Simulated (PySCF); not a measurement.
## How methods differ on the electron affinity of Po

Po⁻ [Xe] 4f14 5d10 6s2 6p5 (2P) → Po [Xe] 4f14 5d10 6s2 6p4 (3P), as a difference of total energies. Calculation: PySCF 2.14, in aug-cc-pVTZ-PP with one added diffuse shell each of d, f type with ECP60MDF (6s5p5d3f, 67 functions); scalar relativity through the core potential. Correlated levels: valence: 5s2 5p6 5d10 frozen. The calculations carry no spin-orbit coupling.

| method | electron affinity (eV) |
| --- | --- |
| UHF | 0.916 |
| MP2 (valence) | 1.694 |
| SCS-MP2 (valence) | 1.696 |
| CCSD (valence) | 1.710 |
| CCSD(T) (valence) | 1.773 |

How much does correlation contribute at CCSD(T) (valence)?

1.773 − (0.916) = 0.857 eV, measured against UHF.

Spin-orbit coupling is strong in these open shells (close to jj coupling). The scalar numbers leave it out and a first-order estimate fails, so it can dominate the gap to the real levels.
